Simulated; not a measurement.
Basis sets compared for C14H20, a nanocrystal cut from cubic diamond. Total charge 0; singlet. Geometry PBE-D4/def2-SVP. The program on 2 threads of AMD EPYC 7R13 on a shared host and a share (18 GiB) of an NVIDIA H100 80GB HBM3; times are rough, and most runs start from earlier orbitals.

Cartesian coordinates in Å:
```
C -1.583 1.659 -0.339
C 2.290 -0.393 -0.179
C 0.205 0.237 -1.442
C 0.525 1.027 0.922
C -1.716 0.022 1.558
C 0.072 -1.401 0.458
C -2.035 -0.766 -0.803
C 2.035 0.766 0.803
C -0.072 1.402 -0.458
C -2.290 0.393 0.179
C 1.716 -0.022 -1.558
C 1.583 -1.659 0.339
C -0.525 -1.026 -0.922
C -0.205 -0.237 1.443
H -1.996 1.950 -1.330
H -1.769 2.511 0.350
H 3.382 -0.580 -0.264
H -0.206 0.505 -2.442
H 0.345 1.865 1.632
H -1.905 0.843 2.285
H -2.226 -0.882 1.955
H -0.435 -2.319 0.833
H -2.457 -0.522 -1.802
H -2.552 -1.686 -0.451
H 2.552 1.686 0.452
H 2.457 0.521 1.802
H 0.435 2.319 -0.833
H -3.382 0.580 0.264
H 2.226 0.882 -1.955
H 1.904 -0.843 -2.285
H 1.769 -2.511 -0.350
H 1.997 -1.951 1.329
H -0.345 -1.865 -1.632
H 0.206 -0.505 2.442
```

Single mean-field runs in def2-TZVP are fitted with def2-universal-jkfit.

Binding counts from free atoms (C triplet, H doublet) in the same basis, without a counterpoise term.

```
           level  functions  energy (Eh)  HOMO (eV)  LUMO (eV)  binding per atom (eV)  wall time
 PBE-D4/def2-SVP        296    -544.5048      -6.18       0.40                   4.81       11 s
PBE0-D4/def2-SVP        296    -544.6068      -7.45       1.25                   4.76       14 s
```

(1) Estimate the rows for PBE-D4/def2-TZVP, PBE0-D4/def2-TZVP (with forces).

Answers

(1) 
| level | functions | energy (Eh) | HOMO (eV) | LUMO (eV) | binding per atom (eV) | wall time |
| --- | --- | --- | --- | --- | --- | --- |
| PBE-D4/def2-TZVP | 554 | -545.0608 | -6.18 | -0.06 | 4.74 | 7.5 s |
| PBE0-D4/def2-TZVP (with forces) | 554 | -545.1539 | -7.40 | 0.73 | 4.69 | 10 s |
